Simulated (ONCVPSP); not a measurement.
How hard is this Lr ONCV potential?

ONCVPSP 4.0.1 input, shortened (lines: element, Z, core and valence counts, functional; n l f; lmax; l rc ep ncon nbas qcut; lloc lpopt rc5 dvloc0; l nproj debl; icmod fcfact rcfact), PBEsol, scalar-relativistic:

```
  Lr 103.00   12    6  -116133      upf
    1    0    2.00
    2    0    2.00
    2    1    6.00
    3    0    2.00
    3    1    6.00
    3    2   10.00
    4    0    2.00
    4    1    6.00
    4    2   10.00
    4    3   14.00
    5    0    2.00
    5    1    6.00
    5    2   10.00
    5    3   14.00
    6    0    2.00
    6    1    6.00
    7    0    2.00
    7    1    1.00
    3
    0    1.65    0.00    4    8    7.00
    1    2.65    0.00    5   10    4.60
    2    0.95    0.00    3    8   17.70
    3    0.90    0.00    4    7   12.20
    4    3    0.80    0.00
    0    2    2.80
    1    2    2.40
    2    3    3.80
    3    2    3.40
    1    0.65    0.00
```

In the d channel the program set the typed energies aside and used -5.899, 0.250, 4.050 Ha.

Problem. For each optimised wave give the share of its norm inside rc, the residual kinetic energy above qcut (Ha) and the cutoffs (Ha) for errors of 10, 1, 0.1 and 0.01 mHa per electron.

Solution.

```json
{"wave": "6s", "norm inside rc": "0.899", "residual KE": "2.6e-05", "10 mHa": "15.8", "1 mHa": "19.5", "0.1 mHa": "22.7", "0.01 mHa": "41.9"}
{"wave": "7s", "norm inside rc": "0.047", "residual KE": "1.3e-05", "10 mHa": "13.0", "1 mHa": "18.0", "0.1 mHa": "21.6", "0.01 mHa": "25.9"}
{"wave": "6p", "norm inside rc": "0.971", "residual KE": "3.5e-06", "10 mHa": "5.9", "1 mHa": "7.6", "0.1 mHa": "8.8", "0.01 mHa": "10.1"}
{"wave": "7p", "norm inside rc": "0.054", "residual KE": "2.1e-06", "10 mHa": "3.8", "1 mHa": "5.8", "0.1 mHa": "7.4", "0.01 mHa": "9.0"}
{"wave": "5d", "norm inside rc": "0.855", "residual KE": "1.4e-07", "10 mHa": "54.0", "1 mHa": "93.5", "0.1 mHa": "116.7", "0.01 mHa": "132.5"}
{"wave": "d projector 2", "norm inside rc": "0.049", "residual KE": "3.6e-08", "10 mHa": "47.5", "1 mHa": "59.8", "0.1 mHa": "106.1", "0.01 mHa": "126.0"}
{"wave": "d projector 3", "norm inside rc": "0.041", "residual KE": "7.2e-08", "10 mHa": "49.9", "1 mHa": "62.8", "0.1 mHa": "109.9", "0.01 mHa": "129.8"}
{"wave": "5f", "norm inside rc": "0.492", "residual KE": "1.7e-02", "10 mHa": "80.6", "1 mHa": "219.8", "0.1 mHa": "257.9", "0.01 mHa": "344.9"}
{"wave": "f projector 2", "norm inside rc": "0.045", "residual KE": "4.1e-03", "10 mHa": "67.1", "1 mHa": "84.3", "0.1 mHa": "146.6", "0.01 mHa": "251.1"}
```

The occupied waves need 220 Ha and 258 Ha for 1 and 0.1 mHa. Note: ghosts flagged at negative energy: s at -502.0 eV, p at -160.9 eV; no localised positive-energy state flagged. A true bound ghost makes a file unfit for plane-wave use. 1 of 4 tests not solved or not reliable.

Cost: the ONCVPSP run behind this took 7.8 s of wall time on one thread (processor not recorded).
